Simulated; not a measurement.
Program: an electronic-structure code.

Input file:

```yaml
crystal:
  periodic: [false, false, false]
  atoms:
    - { symbol: O, position_ang: [-0.576982, -2.161022, -0.799961] }
    - { symbol: Si, position_ang: [0.120871, -0.586202, -1.09654] }
    - { symbol: C, position_ang: [0.953915, 0.193282, 0.407457] }
    - { symbol: C, position_ang: [-0.416324, 1.031901, 0.508664] }
    - { symbol: F, position_ang: [-0.361457, 2.408447, 0.708769] }
    - { symbol: O, position_ang: [-1.035316, 0.747554, -0.863735] }
    - { symbol: H, position_ang: [-1.078513, -2.073311, 0.111984] }
    - { symbol: H, position_ang: [0.840184, -0.709436, -2.309327] }
    - { symbol: H, position_ang: [1.165447, -0.462709, 1.255111] }
    - { symbol: H, position_ang: [1.801156, 0.829356, 0.242735] }
    - { symbol: H, position_ang: [-1.039321, 0.5515, 1.343627] }
magnetization:
  spin_polarized: true
basis:
  gaussian: { orbitals: STO-3G }
hamiltonian:
  xc: revpbe
  dispersion: d4
md:
  timestep: 0.5
  n_steps: 25
  ensemble: nvt_langevin
  initial_velocities: maxwell_boltzmann
  seed: 875557
  friction: 0.02
```

Command:

```bash
$ dft run input.yaml --threads 1 --pin off --max-ram 2048MiB --backend cpu --events-out ev --progress --plain --runs-dir out
```

Problem. What does the program answer?

Solution. The input was rejected before any iteration.

```
Error: invalid value for `md.temperature`: is required — the nvt_* ensembles, npt_langevin and the maxwell_boltzmann velocity draw need a target temperature in K
```

Timing: the revPBE-D4/STO-3G dynamics run behind this (11 atoms in its input) lasted 0.02 s of wall time on one thread of Intel Xeon Platinum 8375C (Ice Lake). The host was shared, and the program was a development build.
